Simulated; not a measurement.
Results of a calculation; reference values are marked as such.
All-electron atom: Am79+ in [Ne] 3s2 3p4.

Level of theory: scalar-relativistic Kohn-Sham, SCAN, spin-polarised, spherical densities, finite nucleus; open shells are filled with parallel spins first (spin-orbit coupling, left out, can overturn this in heavy ions); meta-GGA in the generalised Kohn-Sham scheme; Fermi nuclear charge, rms radius 5.9048 fm (a radial shooting solver on a logarithmic mesh with Libxc functionals).

Energy parts (eV):
| part | energy |
|---|---|
| total | -602715.36 |
| kinetic | 753649.72 |
| electron-nucleus | -1398257.17 |
| Hartree | 48230.95 |
| exchange-correlation | -6338.86 |

Orbitals (lengths in bohr, moments of r in powers of bohr; <r^-3> diverges for s and p1/2):
orbital  occ.  eigenvalue (eV)  <1/r>  <r^-3>
1s up       1        -132925.1  130.0       -
1s down     1        -132914.0  130.0       -
2s up       1        -30934.78  30.98       -
2s down     1        -30927.21  30.98       -
2p up       3        -26709.47  25.41   55710
2p down     3        -26697.86  25.41   55690
3s up       1        -12319.63  12.15       -
3s down     1        -12280.62  12.14       -
3p up       3        -11102.76  10.60   16030
3p down     1        -11064.40  10.59   16020

The highest occupied level is 3p down at -11064.4 eV. The electron density at the nucleus is 8.715e+06 e/bohr^3 (large components only). The density falls to 0.001 e/bohr^3 at r = 0.43 bohr. Spin moment in Bohr magnetons: 2. The spin density at the nucleus is 242.7 e/bohr^3 (1s -309.4, 2s 316.3, 3s 235.8). For comparison, the ionisation energy in NIST's Atomic Spectra Database is 10830 eV (theoretical). In exact Kohn-Sham theory the highest level is minus the ionisation energy; the functional's error, spin-orbit coupling or QED terms that a run lacks, the filling of open shells and the uncertainty of a tabulated value can all part the two. Summed over all electrons, <r^2> = 0.1507 bohr^2, which gives a Langevin (diamagnetic) susceptibility term of -0.119 x 10^-6 cm^3/mol.

The calculation behind this needed 0.11 s (wall time) on one thread (processor not recorded).
